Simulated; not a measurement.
At+, configuration [Hg] 6p4 (the NIST ground configuration). All-electron calculation, Dirac Kohn-Sham, PBE, spin-unpolarised, spherical densities, finite nucleus; open shells fill j = l - 1/2 first; Fermi nuclear charge, rms radius 5.5391 fm. Program: a radial shooting solver on a logarithmic mesh with Libxc functionals.

Unscreened Slater integrals over Kohn-Sham orbitals (eV). Large and small components are both included.

integral          value
F0(6p3/2,6p3/2)  9.5150
F2(6p3/2,6p3/2)  5.1513
F0(6p3/2,6p1/2)  10.066
G2(6p3/2,6p1/2)  5.2482
F0(6p3/2,6s1/2)  10.695
G1(6p3/2,6s1/2)  6.2357
F0(6p3/2,5d5/2)  11.801
F2(6p3/2,5d5/2)  3.5790
G1(6p3/2,5d5/2)  1.1900
G3(6p3/2,5d5/2)  1.0608
F0(6p1/2,6p1/2)  10.763
F0(6p1/2,6s1/2)  11.588
G1(6p1/2,6s1/2)  7.7496
F0(6p1/2,5d5/2)  13.140
G3(6p1/2,5d5/2)  1.6498
F0(6s1/2,6s1/2)  12.693
F0(6s1/2,5d5/2)  15.017
G2(6s1/2,5d5/2)  3.0126
F0(5d5/2,5d5/2)  21.547
F2(5d5/2,5d5/2)  11.337
F4(5d5/2,5d5/2)  7.6251

Cost: the run behind this took 0.13 s of wall time on one thread (processor not recorded).
